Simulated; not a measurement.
Basis-set extrapolation for `CC[N](C)[AlH2]` (PBE0-D4/def2-TZVP geometry, frozen core). Multiplicity 1, RHF reference.

```json
{"": "HF", "def2-TZVPP": "-415.872495", "def2-QZVPP": "-415.888365"}
{"": "MP2 correlation", "def2-TZVPP": "-0.829117", "def2-QZVPP": "-0.882599"}
{"": "CCSD(T) correlation", "def2-TZVPP": "-0.918168", "def2-QZVPP": "not run"}
```

Energies in hartree. Use E(X) = E(∞) + A·exp(−7.88·√X) for Hartree–Fock and E(X) = E(∞) + B·X^(−2.97) for correlation, with X = 3 and 4, and add CCSD(T) minus MP2 of the smaller set to the MP2 limit.

Problem. What is the CCSD(T) energy at the basis-set limit?

Solution. HF limit: -415.888365 + (-0.015870) × 0.13774 = -415.89055. MP2 limit: -0.882599 + (-0.053482) × 0.74074 = -0.92222. Higher-order term: -0.918168 − (-0.829117) = -0.08905. Total: -416.90182 hartree, 3.02 eV below CCSD(T)/def2-TZVPP.

Wall times of runs on this molecule (15 atoms): PBE0-D4/def2-TZVPP single point, 2.8 s; MP2/def2-QZVPP single point, 25 s; PBE0-D4/def2-TZVP relaxation, 28 s; CCSD(T)/def2-TZVPP single point, 8.3 min. They ran on 4 threads (processor not recorded). The program was a development build.
